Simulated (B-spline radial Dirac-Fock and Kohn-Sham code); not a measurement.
Compton profile of Fm⁴⁶⁺

System: fermium as Fm⁴⁶⁺, [Kr] 4d10 4f8.

The run's input, task.json:

```json
{"items": [{
  "Z": 100,
  "q": 46,
  "cfg": [[1, 0, 2], [2, 0, 2], [2, 1, 6], [3, 0, 2], [3, 1, 6], [3, 2, 10], [4, 0, 2], [4, 1, 6], [4, 2, 10], [4, 3, 8]],
  "A": 257,
  "rrms": 5.8852,
  "do": ["scatter"],
  "s": [0.0, 0.04, 0.05, 0.07, 0.08, 0.1, 0.13, 0.16, 0.2, 0.25, 0.31, 0.39, 0.49, 0.61, 0.76, 0.94, 1.18, 1.47, 1.84, 2.3, 2.87, 3.58, 4.47],
  "pz": [0, 0.1, 0.2, 0.3, 0.4, 0.5, 0.6, 0.8, 1.0, 1.2, 1.4, 1.6, 1.8, 2.0, 2.5, 3.0, 4.0, 5.0, 7.0, 10.0, 15.0, 20.0, 30.0, 40.0, 60.0, 100.0],
  "hv_scatter": [1000, 2000, 8047.8, 10000, 30000, 50000, 500000, 1000000]
}]}
```

Run with: `python xray_run.py task.json out`

Calculated with a radial atomic solver, using the impulse approximation on relativistic Hartree-Fock (Dirac-Fock) wave functions, averaged over the configuration. pz is in atomic units of momentum; subshell profiles are per electron, for a selection of subshells; open shells are spread over both j values by their weights.

```csv
pz,J total,J 1s1/2,J 3p1/2,J 3p3/2,J 4f7/2
0,2.007,0.00647,0.0296,0.0338,0.0369
0.8,2.000,0.00647,0.0296,0.0338,0.0369
1,1.996,0.00647,0.0296,0.0338,0.0369
1.2,1.991,0.00647,0.0296,0.0338,0.0369
1.4,1.985,0.00646,0.0296,0.0338,0.0369
1.6,1.978,0.00646,0.0296,0.0338,0.0369
1.8,1.970,0.00646,0.0296,0.0338,0.0369
2,1.962,0.00646,0.0296,0.0338,0.0369
2.5,1.935,0.00646,0.0296,0.0337,0.0369
3,1.902,0.00645,0.0296,0.0337,0.0369
4,1.816,0.00645,0.0294,0.0333,0.0368
5,1.703,0.00643,0.0290,0.0327,0.0366
7,1.421,0.00640,0.0277,0.0304,0.0348
10,0.9922,0.00633,0.0237,0.0240,0.0273
15,0.5490,0.00617,0.0140,0.0115,0.0118
20,0.3345,0.00594,0.00625,0.00411,0.00392
30,0.1434,0.00538,0.00128,0.00152,0.000391
40,0.07086,0.00471,0.00106,0.00136,4.69e-05
60,0.02378,0.00337,0.000654,0.000488,1.38e-06
100,0.005934,0.00154,0.000119,4.36e-05,< 1e-6
```

J(0) = 2.007. The 4d5/2 subshell gives the largest part, 15 %.

Mean momentum ⟨p⟩ by subshell (a.u.): 1s1/2 132, 2s1/2 46.8, 2p1/2 60.3, 2p3/2 45.6, 3s1/2 22.9, 3p1/2 27.2, 3p3/2 22.9, 3d3/2 27.4, 3d5/2 26.2, 4s1/2 12.9, 4p1/2 14.5, 4p3/2 12.9, 4d3/2 14.6, 4d5/2 14.1, 4f5/2 15.8, 4f7/2 15.6.
